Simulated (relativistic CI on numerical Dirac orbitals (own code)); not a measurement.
Radial parameters of Fr XXII

Calculated at this level of theory: Dirac-Coulomb-Breit CI, separate exchange-only KLI orbitals for each configuration, QED by a radiative potential, unscaled Slater integrals (own radial code, finite nucleus).

Slater integrals F^k, G^k are unscaled and averaged over j, outside the closed core [Kr] 4d10; ζ comes from projecting the Hamiltonian with its Breit term on Σ l·s of the shell.

- 4f14 5s2 5p4: F^2(5p,5p) = 138540, ζ(5p) = 239640 cm⁻¹; <r>(5p) = 0.7652, <r^2>(5p) = 0.654 (bohr units).
- 4f14 5s 5p5: G^1(5s,5p) = 178690, ζ(5p) = 238780 cm⁻¹; <r>(5s) = 0.7046, <r^2>(5s) = 0.5528, <r>(5p) = 0.765, <r^2>(5p) = 0.6537 (bohr units).
- 4f14 5s2 5p3 5d: F^2(5p,5p) = 138610, ζ(5p) = 240440, F^2(5p,5d) = 128790, G^1(5p,5d) = 160020, G^3(5p,5d) = 102230, ζ(5d) = 25136 cm⁻¹; <r>(5p) = 0.7646, <r^2>(5p) = 0.6531, <r>(5d) = 0.8467, <r^2>(5d) = 0.804 (bohr units).

Averages of the first 10 configurations, taken without configuration mixing, which lowers the lowest level and can move excited configurations by several eV; other configurations of the list can lie among them:

```tsv
Configuration	Parity	States	Average energy above the lowest level (eV)
4f14 5s2 5p4	even	15	31.7
4f14 5s 5p5	odd	12	122.6
4f14 5s2 5p3 5d	odd	200	139.8
4f14 5p6	even	1	219.7
4f14 5s 5p4 5d	even	300	228.2
4f14 5s2 5p3 5f	even	280	249.8
4f13 5s2 5p5	even	84	180.3
4f14 5s 5p4 5f	odd	420	338.7
4f14 5s2 5p3 5g	odd	360	338.5
4f14 5s2 5p3 6s	odd	40	242.7
```

Run time: the calculation behind this took 1.5 s of wall time on one thread of Intel Xeon Platinum 8259CL (Skylake/Cascade Lake). The host was shared with other jobs, which can slow a run.
